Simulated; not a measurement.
The first iterations of a band of CH8Si2 + ClH (13 atoms, charge 0, multiplicity 1).

Method: RKS revPBE-D4/6-31G*.

```
movable images  : 7
climbing image  : yes
spring          : 5.0 eV/Å²
optimiser       : quadratic models (default)
start path      : through a guess of the saddle point
force threshold : 0.03 eV/Å
iteration limit : 60
end points      : relaxed
```

Image 0:

```xyz
13
Properties=species:S:1:pos:R:3
Si -1.043 -0.380 -0.363
Si 0.673 -1.515 0.782
H -1.834 -1.414 -1.118
H -1.963 0.244 0.649
C -0.347 0.931 -1.550
H 1.092 1.281 1.881
Cl 0.778 2.544 1.930
H 1.480 -0.568 1.642
H 0.145 -2.580 1.699
H 1.649 -2.146 -0.170
H 0.194 1.713 -0.993
H -1.167 1.414 -2.110
H 0.345 0.476 -2.279
```

Image 8:

```xyz
13
Properties=species:S:1:pos:R:3
Si -1.547 0.871 -0.078
Si 1.530 -1.648 1.104
H -1.457 -0.498 0.522
H -2.958 1.123 -0.519
C -0.329 1.094 -1.496
H 1.464 -0.187 1.430
Cl -1.117 2.246 1.443
H 2.883 -2.184 1.465
H 0.474 -2.386 1.870
H 1.301 -1.838 -0.367
H -0.408 2.108 -1.923
H -0.543 0.362 -2.297
H 0.707 0.938 -1.153
```

| iteration | highest image above the first end (eV) | largest band force component (eV/Å) |
| --- | --- | --- |
| 1 | 2.552 | 6.132 |
| 2 | 1.493 | 1.672 |
| 3 | 1.113 | 1.341 |
| 4 | 1.300 | 1.552 |
| 5 | 1.196 | 0.893 |
| 6 | 1.295 | 0.468 |

Does the band converge within its limit, and where does its top end?

The run converged. It ended after 20 iterations with the highest image 1.408 eV above the first end. A vibrational analysis at the climbing image gives one clearly imaginary mode, 664i cm⁻¹: a first-order saddle point. The orbitals stay closed-shell, which can raise the energy where a bond breaks towards radicals; this wasn't checked here.

The run took 3.2 min on 2 threads of Intel(R) Xeon(R) Platinum 8488C (Sapphire Rapids) (shared host), peak memory 0.16 GiB.
